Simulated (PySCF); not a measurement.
Task: Give a PBE0-D3(BJ)/def2-SVP geometry of `C[C@H]1CC[Si]2(CCCC2)C1`.

Result: 
```xyz
28
C9H18Si angstrom
C      3.4862   -0.6972    0.4347
C      2.0573   -0.3837    0.8499
C      1.7986    1.1220    1.0137
C      0.3164    1.3480    1.3405
Si    -0.5754    0.0455    0.2821
C     -2.0233   -0.8637    1.1134
C     -3.1086   -0.9003    0.0259
C     -3.0490    0.4090   -0.7693
C     -1.5952    0.6498   -1.2042
C      0.9990   -0.9343   -0.1237
H      3.6503   -1.7823    0.3471
H      3.7136   -0.2458   -0.5455
H      4.2149   -0.3036    1.1614
H      1.8765   -0.8501    1.8378
H      2.4688    1.5553    1.7753
H      2.0501    1.6220    0.0597
H     -0.0107    2.3830    1.1575
H      0.1226    1.1367    2.4067
H     -2.3673   -0.2685    1.9774
H     -1.7689   -1.8631    1.4986
H     -4.1145   -1.0716    0.4434
H     -2.9105   -1.7420   -0.6618
H     -3.7458    0.3927   -1.6237
H     -3.3791    1.2363   -0.1154
H     -1.3515    0.0220   -2.0794
H     -1.3997    1.6928   -1.4968
H      1.3008   -0.7114   -1.1638
H      0.8909   -2.0280   -0.0539
```

Any rigid rotation of these coordinates is as good. Atoms count from 1 in this order. Si5 (four-coordinate silicon) has angles from 94.8° to 118.6°. The 5-membered ring Si5–C6–C7–C8–C9 has internal angles of 94.9° to 108.6°; it is puckered, 0.19 Å rms from its mean plane, widest ring torsion 50°. The 5-membered ring C2–C3–C4–Si5–C10 has internal angles of 94.8° to 109.2° (sum 520°, against 540° for a flat polygon); it is puckered, 0.19 Å rms from its mean plane, widest ring torsion 50°. All 4 C–Si bonds measure 1.898 to 1.901 Å.

Bonds between heavy atoms (Å): C1–C2 1.521, C2–C3 1.537, C3–C4 1.534, C4–Si5 1.901, Si5–C6 1.901, C6–C7 1.537, C7–C8 1.533, C8–C9 1.536, Si5–C10 1.898, C2–C10 1.540, Si5–C9 1.901.

Computed, not measured: PySCF, PBE0-D3(BJ)/def2-SVP geometry optimisation, gas phase.

Point group: C1 (no symmetry element, even within 0.4 Å). Stationary, but not proved a minimum. One conformer, not necessarily the lowest (C1–C2–C3–C4 176°, C2–C3–C4–Si5 -37°, C3–C4–Si5–C6 139°, C4–Si5–C6–C7 137°).

Hardware: one thread of an Arm Neoverse V1, no GPU, shared host. Cost: 3.1 min wall. That covers the optimisation of the geometry.
